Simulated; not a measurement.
## Cost against result

Saddle point of C2H8BFO, singlet (C₂H₇BO ([CH3][B]([CH3])[OH]) + HF → C₂H₆BF ([CH3][B]([CH3])[F]) + H₂O; bonds formed: B1–F6, O2–H5; bonds broken: B1–O2, H5–F6), PBE0-D4/def2-TZVP structure:

```
atom    x (Å)    y (Å)    z (Å)
  B1   0.0954  -0.0040   0.1130
  O2   1.6125  -0.1559   0.1996
  C3  -0.6752  -1.2911   0.5728
  C4  -0.4112   0.9318  -1.0474
  H5   1.2920   0.5719   1.1530
  F6   0.3015   0.9699   1.5157
  H7   2.0561   0.3628  -0.4790
  H8  -0.7012  -2.0212  -0.2433
  H9  -1.7122  -1.0647   0.8331
 H10  -0.2057  -1.7767   1.4319
 H11  -0.3767   0.4008  -2.0050
 H12   0.1761   1.8497  -1.1540
 H13  -1.4513   1.2267  -0.8905
```

Barriers are electronic and count from the start structure reached by relaxing down the imaginary mode.

Computed with an electronic-structure code (basis: as named in each row); correlated methods freeze the cores. B3LYP uses VWN-RPA correlation. Extrapolation: Hartree–Fock as exp(−7.88 √X), correlation as X^−2.97.

Times are rough, for one single point on 8 threads of a shared host (Arm Neoverse V1).

The estimate by CCSD(T) at an estimated basis limit (MP2 extrapolated from triple and quadruple zeta, plus CCSD(T) − MP2 in triple zeta) is 23.27 kcal/mol.

| method | basis | time (s) | barrier (kcal/mol) | method less estimate |
| --- | --- | --- | --- | --- |
| HF | STO-3G | under 1 | 7.28 | -15.99 |
| PBE-D4 | STO-3G | under 1 | -29.81 | -53.08 |
| SPW92 | def2-SVP | under 1 | 2.09 | -21.18 |
| B3LYP-D4 | 6-31G | under 1 | 14.05 | -9.22 |
| PBE-D4 | def2-SVP | under 1 | 9.42 | -13.84 |
| PBE0-D4 | def2-SVP | under 1 | 13.73 | -9.54 |
| SPW92 | def2-TZVPP | under 1 | 11.52 | -11.75 |
| PBE-D4 | def2-TZVPP | 1 | 18.14 | -5.13 |
| BLYP-D4 | def2-TZVPP | 1 | 21.65 | -1.61 |
| BHLYP-D4 | def2-TZVPP | 1 | 25.74 | 2.48 |
| B3LYP-D4 | def2-TZVPP | 2 | 23.13 | -0.13 |
| PBE0-D4 | def2-TZVPP | 2 | 20.53 | -2.74 |
| CAM-B3LYP-D4 | def2-TZVPP | 2 | 22.04 | -1.23 |
| wB97M-V | def2-SVP | 2 | 12.79 | -10.48 |
| r2SCAN-D4 | def2-TZVPP | 2 | 18.73 | -4.54 |
| r2SCAN0-D4 | def2-TZVPP | 2 | 20.74 | -2.53 |
| B2PLYP | def2-TZVPP | 3 | 23.02 | -0.24 |
| PBE-QIDH | def2-TZVPP | 3 | 21.38 | -1.89 |
| RPA on PBE | def2-TZVPP | 4 | 20.24 | -3.03 |
| CCSD(T) | def2-SVP | 4 | 18.80 | -4.46 |
| wB97X-V | def2-TZVPP | 4 | 20.88 | -2.38 |
| wB97M-V | def2-TZVPP | 4 | 20.50 | -2.77 |
| B97M-V | def2-TZVPP | 5 | 22.60 | -0.67 |
| MP2 | def2-QZVPP | 15 | 21.94 | -1.33 |
| CCSD(T) | def2-TZVPP | 130 | 21.62 | -1.65 |

All methods are single points on the PBE0-D4 structures; a negative value means that the method puts the saddle structure below the start.

No T1 diagnostic of these runs exceeds 0.012.

Steps of this kind, hydrogen fluoride cutting a network bond, underlie vapour etching and the fluorination step of atomic layer etching.

Labels in which every atom is bracketed show which atoms are joined, not bond orders.
